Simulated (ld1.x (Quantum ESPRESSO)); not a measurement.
# Plane-wave convergence, RRKJ potential for H (Z = 1)

| Item | Value |
| --- | --- |
| Element | H |
| Generator | ld1.x (Quantum ESPRESSO) 7.5 |
| Type | norm-conserving RRKJ (Kleinman–Bylander form) |
| Functional | BLYP |
| Relativity | scalar-relativistic |
| Frozen core | none |
| Valence charge | 1 |
| Reference configuration | 1s0.5 (charge +0.5) |
| Partial waves | 2p channel at -0.1 Ry: rc 0.90 bohr; 1s (bound): rc 1.15 bohr |
| Local potential | the s channel |
| Core correction | none |

The pseudo-atom Hamiltonian at the reference potential is diagonalised in spherical Bessel functions j_l(qr) that vanish at 20 bohr, with q² up to the cutoff. All-electron valence levels (Ry): 1s -0.9383.

Task: How do the lowest levels (Ry) of each channel move with the cutoff, and are there ghosts?

Result:

```
cutoff (Ry)     p #1     p #2     s #1     s #2     d #1    f #1  Σ f·Δε (mRy)
          8  -0.1322  -0.0138  -0.8592  -0.1332  -0.0130  0.0425          39.6
         12  -0.1324  -0.0139  -0.8950  -0.1373  -0.0130  0.0425          21.7
         18  -0.1325  -0.0139  -0.9197  -0.1400  -0.0130  0.0425           9.3
         25  -0.1325  -0.0139  -0.9299  -0.1411  -0.0130  0.0425           4.2
         35  -0.1326  -0.0139  -0.9364  -0.1418  -0.0130  0.0425           1.0
         45  -0.1326  -0.0139  -0.9379  -0.1419  -0.0130  0.0425           0.2
        400  -0.1326  -0.0139  -0.9383  -0.1420  -0.0130  0.0425           0.0
```

Result: no extra level below or beside the all-electron valence levels (p, s, d, f tested); 10 mRy is reached at 18 Ry and 1 mRy at 35 Ry.

The calculation behind this needed 0.25 s of wall time on one thread (processor not recorded).
